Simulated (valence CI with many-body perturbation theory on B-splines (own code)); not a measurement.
The numbers below are computed, except where a source is named.
# Hyperfine factors and g values of Bh LXXV

Level of theory: relativistic CI+MBPT: five valence electrons over a frozen Dirac-Fock core [Ar] 3d10, a basis of 9 s, 9 p, 8 d, 6 f, 3 g, 1 h functions for each j, with the one-electron correlation potential Σ1, the two-electron term Σ2, the three-electron term Σ3, Breit, model QED; selected CI, second order for the rest (own B-spline code, finite nucleus).

The last digits are not significant, and no measured levels were compared; by estimate large intervals hold to a few tenths of a per cent, small ones and those within an open d or f shell to about a per cent. Among the levels kept, up to 560 cm⁻¹ of a level comes from second order outside the variational space, and about a tenth of that is noise between levels of different J, which matters for small intervals.

A/g_I is the dipole constant over the nuclear g factor μ/I (μ in nuclear magnetons, uniformly magnetised nucleus), B/Q the quadrupole constant per barn. Both hold the static response of the core; the bare values leave it out. Large factors of s and p1/2 electrons are usually good to 5 to 10 %; those of open d and f shells near neutrality can be off by tens of per cent, and small factors of p3/2, d and f electrons come from cancelling terms and can be off by a factor of two or in sign, in half-filled shells by more. B is blank for J = 1/2, where it vanishes, and for nearly pure S terms. Energies count from the lowest level.

Levels are named by their leading jj configuration (3d3/2^4 stands for four electrons in 3d with j = 3/2), which in mixed levels can hold well under half, so a name can repeat and another be missing. Letters in brackets count levels of one name in rising energy.

| Level | E (× 10³ cm⁻¹) | g | A/g_I (MHz) | A/g_I bare | B/Q (MHz/b) | B/Q bare |
| --- | --- | --- | --- | --- | --- | --- |
| (4s^2 4p1/2^2 4p3/2) J=3/2 | 0.00 | 1.328 | 248000 | 238000 | 571000 | 558000 |
| (4s^2 4p1/2^2 4d3/2) J=3/2 | 2246.8 | 0.782 | 133000 | 134000 | 108000 | 107000 |
| (4s^2 4p1/2^2 4d5/2) J=5/2 | 3446.0 | 1.191 | 48100 | 48800 | 85400 | 83700 |
| (4s^2 4p1/2 4p3/2^2) J=3/2 | 5756.0 | 1.456 | -905000 | -889000 | 22200 | 21700 |
| (4s^2 4p1/2 4p3/2^2) J=5/2 | 5796.8 | 1.079 | 964000 | 941000 | -6300 | -7030 |
| (4s^2 4p1/2^2 4f5/2) J=5/2 | 5882.7 | 0.951 | 466000 | 457000 | 21700 | 19300 |
| (4s^2 4p1/2 4p3/2^2) J=1/2 | 5918.7 | 0.646 | 6030000 | 5890000 |  |  |
| (4s^2 4p1/2^2 4f7/2) J=7/2 | 6236.8 | 1.133 | 15200 | 16900 | 9080 | 3580 |
| (4s 4p1/2^2 4p3/2^2) J=5/2 | 7353.8 | 1.455 | 3100000 | 3020000 | 63700 | 62300 |
| (4s 4p1/2^2 4p3/2^2) J=1/2 | 7562.2 | 2.005 | 1.42e+07 | 1.39e+07 |  |  |
| (4s 4p1/2^2 4p3/2^2) J=3/2 | 7575.0 | 1.177 | -2470000 | -2410000 | -41400 | -40600 |
| (4s^2 4p1/2 4p3/2 4d3/2) J=5/2 [a] | 7983.9 | 0.958 | 1050000 | 1030000 | -50100 | -48300 |
| (4s^2 4p1/2 4p3/2 4d3/2) J=3/2 [a] | 7998.4 | 0.887 | 1010000 | 984000 | -338000 | -331000 |
| (4s^2 4p1/2 4p3/2 4d3/2) J=1/2 [a] | 7998.7 | 0.191 | 2600000 | 2550000 |  |  |
| (4s^2 4p1/2 4p3/2 4d3/2) J=7/2 | 8058.5 | 1.007 | 1020000 | 1000000 | 667000 | 653000 |
| (4s^2 4p1/2 4p3/2 4d3/2) J=5/2 [b] | 8262.5 | 1.136 | -296000 | -290000 | 616000 | 603000 |
| (4s^2 4p1/2 4p3/2 4d3/2) J=3/2 [b] | 8297.6 | 1.184 | -37000 | -38000 | 47600 | 45900 |
| (4s^2 4p1/2 4p3/2 4d3/2) J=1/2 [b] | 8306.4 | 1.670 | 2190000 | 2130000 |  |  |
| (4s^2 4p1/2 4p3/2 4d5/2) J=7/2 [a] | 9075.7 | 1.303 | -532000 | -520000 | 619000 | 605000 |
| (4s^2 4p1/2 4p3/2 4d5/2) J=9/2 | 9155.1 | 1.175 | 779000 | 760000 | 650000 | 635000 |
| (4s^2 4p1/2 4p3/2 4d5/2) J=3/2 [a] | 9175.0 | 1.319 | -1110000 | -1090000 | -231000 | -226000 |
| (4s^2 4p1/2 4p3/2 4d5/2) J=5/2 [a] | 9201.2 | 1.102 | 1180000 | 1150000 | -415000 | -406000 |
| (4s^2 4p1/2 4p3/2 4d5/2) J=5/2 [b] | 9320.5 | 1.294 | -616000 | -601000 | -16000 | -15500 |
| (4s^2 4p1/2 4p3/2 4d5/2) J=7/2 [b] | 9346.9 | 1.134 | 950000 | 928000 | -54300 | -52800 |
| (4s^2 4p1/2 4p3/2 4d5/2) J=3/2 [b] | 9382.2 | 0.936 | 1920000 | 1880000 | 57300 | 56200 |
| (4s^2 4p1/2 4p3/2 4d5/2) J=1/2 | 9397.4 | 1.217 | -2000000 | -1950000 |  |  |
| (4s 4p1/2^2 4p3/2 4d3/2) J=5/2 [a] | 9574.3 | 1.236 | 2350000 | 2290000 | 195000 | 191000 |
| (4s 4p1/2^2 4p3/2 4d3/2) J=3/2 [a] | 9581.2 | 1.239 | 1090000 | 1060000 | 11300 | 10300 |
| (4s 4p1/2^2 4p3/2 4d3/2) J=1/2 [a] | 9587.1 | 2.273 | 7620000 | 7430000 |  |  |
| (4s 4p1/2^2 4p3/2 4d3/2) J=7/2 | 9650.2 | 1.212 | 2260000 | 2200000 | 658000 | 645000 |
| (4s 4p1/2^2 4p3/2 4d3/2) J=3/2 [b] | 9774.2 | 1.005 | 1210000 | 1180000 | -304000 | -297000 |
| (4s 4p1/2^2 4p3/2 4d3/2) J=5/2 [b] | 9834.0 | 0.924 | -1090000 | -1070000 | 388000 | 381000 |
| (4s 4p1/2^2 4p3/2 4d3/2) J=1/2 [b] | 9845.3 | 0.540 | 2440000 | 2390000 |  |  |
| (4s^2 4p1/2 4d3/2^2) J=5/2 | 10285 | 0.758 | 1250000 | 1220000 | 34500 | 33700 |
| (4s^2 4p1/2 4d3/2^2) J=1/2 | 10539 | 0.642 | 6000000 | 5860000 |  |  |
| (4s^2 4p1/2 4d3/2^2) J=3/2 | 10600 | 0.805 | -1060000 | -1030000 | -14800 | -14500 |
| (4s 4p1/2^2 4p3/2 4d5/2) J=9/2 | 10646 | 1.328 | 1740000 | 1700000 | 652000 | 638000 |
| (4s 4p1/2^2 4p3/2 4d5/2) J=5/2 [a] | 10779 | 1.361 | 2800000 | 2730000 | -331000 | -324000 |
| (4s 4p1/2^2 4p3/2 4d5/2) J=7/2 [a] | 10841 | 1.257 | 795000 | 776000 | 352000 | 345000 |
| (4s 4p1/2^2 4p3/2 4d5/2) J=3/2 [a] | 10864 | 1.110 | -1800000 | -1750000 | -325000 | -318000 |

Timing: the calculation behind this took 5.8 min of wall time on one thread of AMD EPYC 7R43 (Zen 3). The host was shared with other jobs, which can slow a run.
